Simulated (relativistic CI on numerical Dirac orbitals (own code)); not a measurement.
What each ingredient does to the levels of Mc98+

Base calculation: Dirac-Coulomb-Breit CI, orbitals from a KLI potential per configuration, model QED, unscaled Slater integrals.

Configurations in the expansion (outside the closed core [Ne]): 3s2.3p5, 3s2.3p4.3d, 3s.3p6, 3s.3p5.3d, 3s.3p4.3d2, 3p6.3d, 3s2.3p4.4s, 3s2.3p3.3d.4p, 3s2.3p4.4p, 3s.3p4.3d.4s, 3s2.3p4.4d, 3s2.3p4.4f, 3p6.4s, 3s2.3p3.3d.4s, 3s2.3p2.3d2.4s, 3s.3p3.3d2.4s, 3s2.3p2.3d.4s2, 3s2.3p2.3d.4s.4p, 3s2.3p2.3d.4s.4d. Double excitations out of closed p, d and f shells are left out; levels of such configurations are missing from the list, as are those of other unlisted configurations, and high levels can miss mixing partners.

The lowest level and the first level of each name with at least 55 % of one term (blank where a level has no safe partner in the second run):

| Level | Base (eV) | Shift (eV) |
| --- | --- | --- |
| 3s2.3p5 2P°_3/2 | 0.00 | 0.00 |
| 3s2.3p4.3d 4F_9/2 | 1020.22 | +0.68 |
| 3s2.3p4.3d 2P_1/2 | 1039.97 | +1.86 |
| 3s2.3p4.3d 2D_5/2 | 1074.43 | +1.08 |
| 3s2.3p5 2P°_1/2 | 3442.84 | +1.75 |
| 3s.3p6 2S_1/2 | 3809.41 | +4.72 |
| 3s2.3p4.3d 4D_1/2 | 3841.32 | +2.73 |
| 3s2.3p4.3d 2G_7/2 | 3862.95 | +1.35 |
| 3s.3p5.3d 4P°_1/2 | 4233.46 |  |
| 3s.3p5.3d 2P°_1/2 | 4320.90 |  |
| 3s.3p5.3d 2F°_5/2 | 4321.30 |  |
| 3s.3p5.3d 2D°_3/2 | 4329.31 |  |
| 3s2.3p4.3d 2G_9/2 | 4465.62 | +1.80 |
| 3s.3p4.3d2 4F_3/2 | 4720.45 |  |
| 3s.3p5.3d 4F°_9/2 | 4835.38 |  |
| 3s.3p5.3d 4D°_7/2 | 4871.57 |  |
| 3s.3p5.3d 2P°_3/2 | 4965.29 |  |

At this charge energies of transitions that change n are usually good to better than 1 %, and those within a shell (Δn = 0) to a few per cent.

(1) One thing was changed in a second run, which moved the levels as shown. Which?
A. configuration mixing switched off
B. only the first 3 configurations
C. QED terms removed
D. Breit term removed

## Answers

(1) B. Only the first 3 configurations. With fewer configurations the levels that remain lose their mixing partners.

LS names give the leading component of a level, which can be under half, so a name can repeat, a term be missing and a line seem to break the LS rules.

Run times: of two timed runs behind this, the shorter needed 0.09 s of wall time and the longer 1.5 s, on one thread of Arm Neoverse V1. The hosts were shared, so the times are rough.
